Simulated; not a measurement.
Values are calculated unless marked as measured or tabulated.
Question: Ionisation of the curium ion Cm+, [Rn] 5f7 7s2, to Cm2+, [Rn] 5f8, under several functionals. Dirac Kohn-Sham, spin-unpolarised, spherical densities, finite nucleus; open shells fill j = l - 1/2 first; a radial shooting solver on a logarithmic mesh with Libxc functionals. Known Delta-SCF values: OLYP 10.116 eV. What does RPBE give, and what is its highest occupied eigenvalue?

Answer: 10.679 eV by Delta-SCF; the 7s1/2 eigenvalue is -10.362 eV. NIST: 12.4 eV (semi-empirical).

Beside tabulated values, note that spin-unpolarised runs miss the spin-polarisation part of the exchange energy of open shells.

Time and hardware: 12 timed runs behind this took 0.25 to 0.28 s of wall time each (median 0.26 s), on one thread (processor not recorded).
